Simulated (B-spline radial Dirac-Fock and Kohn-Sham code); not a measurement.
Model: Dirac-Fock ΔSCF + Breit + QED. Program: a radial B-spline solver. Free atoms and ions in their tabulated ground configurations, energies from the vacuum level.

Question: Order these levels by binding energy, lowest first.
A. Cd⁶⁺ 3p3/2
B. Th⁴⁺ 4d3/2
C. Mo 3p3/2
D. Rn³⁺ 4p1/2
E. Mo⁶⁺ 3p3/2
F. Rb⁷⁺ 3s

Answer: C (403.7 eV), F (445.7 eV), E (495.9 eV), A (730.8 eV), B (762.9 eV), D (994.7 eV).

Question: Order these levels by binding energy, lowest first.
A. Xe⁷⁺ 3p1/2
B. Sm⁴⁺ 3d5/2
C. Lr⁵⁺ 4p1/2
D. Lv 4d3/2
E. Db⁺ 4p1/2
F. Gd 3p1/2

Answer: A (1103.5 eV), B (1144.4 eV), F (1703.8 eV), D (1914.7 eV), C (2047.6 eV), E (2150.2 eV).

Values without a named source are computed, but for edge energies of neutral atoms, which are taken from tables.
